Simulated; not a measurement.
Values are calculated unless marked as measured or tabulated.
All-electron atom: Fm in [Rn] 5f12 7s1 7p1 (not the ground configuration). Code: a radial shooting solver on a logarithmic mesh with Libxc functionals. Model: scalar-relativistic Kohn-Sham, LDA (Slater exchange, Perdew-Wang correlation), spin-polarised, spherical densities, finite nucleus; open shells are filled with parallel spins first (spin-orbit coupling, left out, can overturn this in heavy ions); Fermi nuclear charge, rms radius 5.89 fm (estimated from 0.836 A^(1/3) + 0.57 fm).

Normalised radial functions P(r) = r R(r), r in bohr:

```
   r/bohr * 6p up (the largest magnitude, 0.866, reaches the edge; | marks zero)
0.0009876                             *
 0.001635                             *
 0.002728                             *
 0.004516                             |*
 0.007535                             | *
  0.01247                             |  *
  0.02065                             |    *
  0.03445                             |    *
  0.05703                            *|
  0.09516                      *      |
   0.1575                             |*
   0.2628                             |        *
   0.4351                  *          |
    0.726                          *  |
    1.202                             |                          *
    2.005                             |                    *
    3.319                             |    *
    5.539                             *
    9.169                             *
     15.3                             *
```

6p up: eigenvalue -27.324 eV, 4 radial nodes at r = 0.0532, 0.151, 0.343, 0.760 bohr, <r> = 1.61 bohr, 90 % of the charge inside 2.34 bohr.

The run behind this needed 0.48 s on one thread (processor not recorded).
